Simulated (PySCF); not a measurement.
**Field gradients at the hydrogen positions**

InH2(SiH3).
Structure used (PBE0-D3(BJ)/def2-SVP), in Å, numbered top down from 1:
```
atom  x, y, z in Å
In1    0.7246    1.2661    0.0127
H2     2.4613    1.2962    0.0428
H3    -0.1287    2.7784   -0.0409
Si4   -0.5614   -0.9807    0.0126
H5    -1.9118   -0.8599    0.6477
H6     0.1871   -2.0635    0.7257
H7    -0.7710   -1.4366   -1.4006
```

Level: PBE0/pcSseg-1 (def2-TZVP on In) (PySCF, non-relativistic but for the core potentials past Kr); Q(2H) = 0.00286 b; rigid geometry, the same for H and D, with no vibrational averaging.

Question: Give the electric field gradient Vzz (the principal value of largest size), its asymmetry and the 2H coupling at each hydrogen.

Answer: 
| atom | bonded to | bond length (Å) | Vzz (au) | η | χzz (kHz) |
| --- | --- | --- | --- | --- | --- |
| H2 | In1 | 1.737 | 0.0897 | 0.11 | 60 |
| H3 | In1 | 1.737 | 0.0897 | 0.11 | 60 |
| H5 | Si4 | 1.497 | 0.1418 | 0.03 | 95 |
| H6 | Si4 | 1.497 | 0.1419 | 0.03 | 95 |
| H7 | Si4 | 1.500 | 0.1406 | 0.02 | 95 |

Question: Average by the element that carries the hydrogen.

Answer: on In: 60 kHz over 2 positions, mean bond length 1.737 Å; on Si: 95 kHz over 3 positions, mean bond length 1.498 Å.

Question: Give the 2H NMR doublet splittings at H5 for a magnetic field along the z, y and x axes of the gradient: 3χ/2, 3χ(1 + η)/4, 3χ(1 − η)/4.

Answer: With |χ| = 95.3 kHz and η = 0.026: 143, 73 and 70 kHz, to first order and without motion.

Geometry: PBE0-D3(BJ)/def2-SVP; no solvent, vibrations or thermal averaging. Atoms past krypton carry effective core potentials; spin–orbit coupling is left out. A larger basis could move these couplings by a tenth or more.

The run behind these numbers computed NMR shieldings as well. The run took 3.9 s of wall time on Arm Neoverse V1, one thread, shared host.
